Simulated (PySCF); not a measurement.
# State search for FrB

Unrestricted PBE0; PySCF, spin-free X2C with a Gaussian nucleus, basis sets Fr cc-pVTZ-X2C, B cc-pVTZ-DK. Outer shells of the fragments: Fr 7s1; B 2s2 2p1.

Followed along the bond (rough minima from three points):

| 2Ms+1 | unpaired | ⟨S²⟩ at the start | R at minimum (Å) | Te (eV) |
| --- | --- | --- | --- | --- |
| 3 | σ ↑, π ↑ | 2.00 | 3.14 | 0.00 |
| 3 | π ↑↑ | 2.01 | 2.78 | 0.07 |
| 1 | σ ↓, π ↑ | 1.01 | 3.16 | 0.20 |
| 1 | π ↑↓ | 1.01 | 2.78 | 0.27 |
| 1 | none | 0.00 | 3.51 | 0.69 |

Solutions found at the starting distance of 3.020 Å, counted from the lowest of them; the search is not exhaustive and high or unbound solutions are not listed, so other states can lie among these:

| 2Ms+1 | unpaired | term | E (eV) | ⟨S²⟩ | ⟨Lz²⟩ | μ (D) |
| --- | --- | --- | --- | --- | --- | --- |
| 3 | σ ↑, π ↑ | ³Π | 0.00 | 2.00 | 1.08 | -7.44 |
| 3 | π ↑↑ | ³Σ⁻ | 0.13 | 2.01 | 0.07 | -9.85 |
| 1 | σ ↓, π ↑ | mixed | 0.20 | 1.01 | 1.08 | -7.06 |
| 1 | π ↑↓ | mixed | 0.33 | 1.01 | 2.10 | -9.78 |
| 1 | none | ¹Σ⁺ | 0.93 | 0.00 | 0.07 | -4.86 |
| 1 | none | mixed | 1.15 | 0.00 | 2.08 | -9.33 |
| 3 | σ ↑↑ | ³Σ⁺ | 1.42 | 2.00 | 0.07 | 1.71 |
| 3 | π ↑↑ | mixed | 2.59 | 2.00 | 2.08 | 4.43 |
| 3 | π ↑, δ ↑ | mixed | 2.83 | 2.00 | 5.08 | 0.25 |
| 3 | π ↑, δ ↑ | mixed | 2.83 | 2.00 | 5.02 | 0.32 |

A term symbol is given only where ⟨S²⟩ and ⟨Lz²⟩ are close to those of a pure state; the other rows mix spins, or terms through real π, δ and φ orbitals. A positive dipole means Fr(−)B(+).

Compare the gap between the two lowest followed solutions at the starting distance with the gap between their minima.

At PBE0 the second solution (triplet, unpaired electrons π ↑↑) lies +0.13 eV from the first (triplet, unpaired electrons σ ↑, π ↑) at 3.020 Å and +0.07 eV at the minima; the two curves relax by different amounts, since their minima lie near 2.78 and 3.14 Å.

Spin–orbit coupling is left out, which matters for elements this heavy, above all for dissociation energies.

Timing: the PySCF run behind this (2 atoms in its input) took 3.8 min on 2 threads of Arm Neoverse V2. The host was shared with other jobs, which can slow a run.
